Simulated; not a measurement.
Ne IV, 7 electrons, occupied as [He] 2s2 2p3.

Method: Dirac Kohn-Sham, exchange-only LDA, spin-unpolarised, spherical densities, point nucleus; open shells fill j = l - 1/2 first; computed with a radial shooting solver on a logarithmic mesh with Libxc functionals.

Energy parts (hartree):
part                  energy
total             -122.92188
kinetic            123.22612
electron-nucleus  -280.25956
Hartree             43.20355
exchange            -9.09198

Orbitals (lengths in bohr, moments of r in powers of bohr; <r^-3> diverges for s and p1/2; r(max) is where P^2 peaks):
[
 {"orbital": "1s1/2", "occ.": "2", "eigenvalue (hartree)": "-33.32234", "<r>": "0.1585", "<r^-3>": "-", "r(max)": "0.1030"},
 {"orbital": "2s1/2", "occ.": "2", "eigenvalue (hartree)": "-3.70972", "<r>": "0.8005", "<r^-3>": "-", "r(max)": "0.6480"},
 {"orbital": "2p1/2", "occ.": "2", "eigenvalue (hartree)": "-2.89685", "<r>": "0.7558", "<r^-3>": "-", "r(max)": "0.5574"},
 {"orbital": "2p3/2", "occ.": "1", "eigenvalue (hartree)": "-2.89118", "<r>": "0.7572", "<r^-3>": "16.40", "r(max)": "0.5585"},
 {"orbital": "3s1/2", "occ.": "0", "eigenvalue (hartree)": "-0.98863", "<r>": "2.380", "<r^-3>": "-", "r(max)": "2.130"},
 {"orbital": "3p1/2", "occ.": "0", "eigenvalue (hartree)": "-0.80856", "<r>": "2.573", "<r^-3>": "-", "r(max)": "2.280"},
 {"orbital": "3p3/2", "occ.": "0", "eigenvalue (hartree)": "-0.80775", "<r>": "2.575", "<r^-3>": "2.341", "r(max)": "2.283"}
]

The highest occupied level is 2p3/2 at -78.673 eV. For comparison, the ionisation energy in NIST's Atomic Spectra Database is 97.190 eV (semi-empirical). In exact Kohn-Sham theory the highest level is minus the ionisation energy, but local and semilocal functionals leave it too shallow, through self-interaction and a potential that decays too fast; potentials with the right tail come closer.

Beside tabulated values, note that spin-unpolarised runs miss the spin-polarisation part of the exchange energy of open shells.

The run behind this took 0.07 s of wall time on one thread (processor not recorded).
